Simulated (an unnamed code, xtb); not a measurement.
# CH3FInSi+: which of two structures lies lower

Structure a is a singlet given by its coordinates and structure b is a singlet given by its coordinates. Both are gas-phase species (loosely bound parts included), relaxed with PBE-D3(BJ)/def2-SVP.

a (Å):

```xyz
7

C    -0.1916    0.1302   -2.4238
F    -0.3729   -2.5298   -3.6080
In   -0.4859    0.0485    0.1900
Si   -1.0074   -1.0635   -3.3995
H    -2.4056   -1.0139   -3.8987
H     0.9109    0.0554   -2.3482
H    -0.5709    1.1644   -2.5467
```

Close contacts (Å): C1–In3 2.63, C1–Si4 1.74, F2–Si4 1.61, C1–H6 1.11, C1–H7 1.11, Si4–H5 1.49.

b (Å):

```xyz
7

C    -0.5446    0.6094   -0.2747
F     0.7221    0.1234    2.1360
In    2.7176   -1.5177    2.7421
Si    0.8069   -0.3978    0.5195
H    -0.6486    0.3996   -1.3576
H    -1.5117    0.3995    0.2373
H    -0.3315    1.6931   -0.1274
```

Close contacts (Å): C1–Si4 1.86, F2–Si4 1.70, In3–Si4 3.14, C1–H5 1.11, C1–H6 1.11, C1–H7 1.11.

Problem. Estimate E(b) − E(a) at the level CCSD(T)/def2-SVP + ΔMP2/def2-TZVPP.

Solution. Calculated at CCSD(T)/def2-SVP + ΔMP2/def2-TZVPP: E(b) − E(a) = −0.268 eV, so structure b lies lower.

Level by level:

```csv
level,geometry,E(b) − E(a) (eV),departure from the last row (eV),"job, with rough time for the two"
PBE-D3(BJ)/def2-SVP,PBE-D3(BJ)/def2-SVP,−0.429,−0.161,"optimisation, 24 s"
HF/def2-SVP,PBE-D3(BJ)/def2-SVP,−0.517,−0.249,part of the CCSD(T) run
MP2/def2-SVP,PBE-D3(BJ)/def2-SVP,−0.307,−0.039,part of the CCSD(T) run
CCSD(T)/def2-SVP,PBE-D3(BJ)/def2-SVP,−0.440,−0.171,single point
CCSD(T)/def2-SVP + ΔMP2/def2-TZVPP,PBE-D3(BJ)/def2-SVP,−0.268,,"single point, 22 s"
```

None of the levels shown reverses the order. The largest departure from CCSD(T)/def2-SVP + ΔMP2/def2-TZVPP is that of HF/def2-SVP, 0.249 eV. Levels run at GFN2-xTB geometries aren't shown. The last row adds to CCSD(T) the change of the MP2 difference between the two basis sets, here +0.171 eV, a large step that makes the value less sure.

With harmonic frequencies from PBE-D3(BJ)/def2-SVP (ideal gas, rigid rotor, one conformer each, 600 K, 1 atm): on the last row, ΔE + ΔZPE = −0.231 eV. A mode under 50 cm⁻¹ makes harmonic enthalpies and free energies unreliable, so none is given.

The correlated steps freeze 11 core orbitals; the filled d shell of In is correlated, in a basis made for valence electrons. Atoms past krypton carry core potentials in the def2 sets and no spin–orbit term is included. Programs: unnamed code; the last row on 1 thread of Intel(R) Xeon(R) 6975P-C (Granite Rapids) on a shared host.

Timing: 12 timed runs behind this (inputs of 7 atoms), on one thread of Intel Xeon 6975P-C (Granite Rapids). The machines were shared, and the unnamed code was a development build.
